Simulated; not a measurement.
The numbers below are computed, except where a source is named.
All-electron atom: Ag+ in [Ar] 3d10 4s2 4p4 4d10 5p2 (not the ground configuration).

Level of theory: Dirac Kohn-Sham, LDA (Slater exchange, Perdew-Wang correlation), spin-unpolarised, spherical densities, point nucleus; open shells are shared between the two j in proportion to 2j + 1 (a radial shooting solver on a logarithmic mesh with Libxc functionals).

Energy parts (hartree):
| part | energy |
|---|---|
| total | -5307.20423 |
| kinetic | 5552.67842 |
| electron-nucleus | -12837.53293 |
| Hartree | 2121.00587 |
| exchange-correlation | -143.35559 |

Orbitals (lengths in bohr, moments of r in powers of bohr; r(90%) holds 90 % of the orbital's charge):
| orbital | occ. | eigenvalue (hartree) | <1/r> | r(90%) |
|---|---|---|---|---|
| 1s1/2 | 2 | -930.2322 | 49.39 | 0.0559 |
| 2s1/2 | 2 | -137.7766 | 11.38 | 0.209 |
| 2p1/2 | 2 | -128.1909 | 11.37 | 0.187 |
| 2p3/2 | 4 | -121.7546 | 10.68 | 0.194 |
| 3s1/2 | 2 | -26.01867 | 3.978 | 0.544 |
| 3p1/2 | 2 | -22.19765 | 3.887 | 0.543 |
| 3p3/2 | 4 | -21.06113 | 3.720 | 0.559 |
| 3d3/2 | 4 | -14.26521 | 3.558 | 0.545 |
| 3d5/2 | 6 | -14.03606 | 3.515 | 0.550 |
| 4s1/2 | 2 | -4.34312 | 1.546 | 1.31 |
| 4p1/2 | 1.33333 | -3.11904 | 1.430 | 1.41 |
| 4p3/2 | 2.66667 | -2.92082 | 1.377 | 1.46 |
| 4d3/2 | 4 | -1.03427 | 1.082 | 1.93 |
| 4d5/2 | 6 | -1.00872 | 1.069 | 1.96 |
| 5p1/2 | 0.666667 | -0.37939 | 0.4200 | 4.52 |
| 5p3/2 | 1.33333 | -0.36279 | 0.4056 | 4.65 |

The highest occupied level is 5p3/2 at -9.872 eV. Summed over all electrons, <r^2> = 49.50 bohr^2, which gives a Langevin (diamagnetic) susceptibility term of -39.2 x 10^-6 cm^3/mol.

The run behind this took 0.18 s of wall time on one thread (processor not recorded).
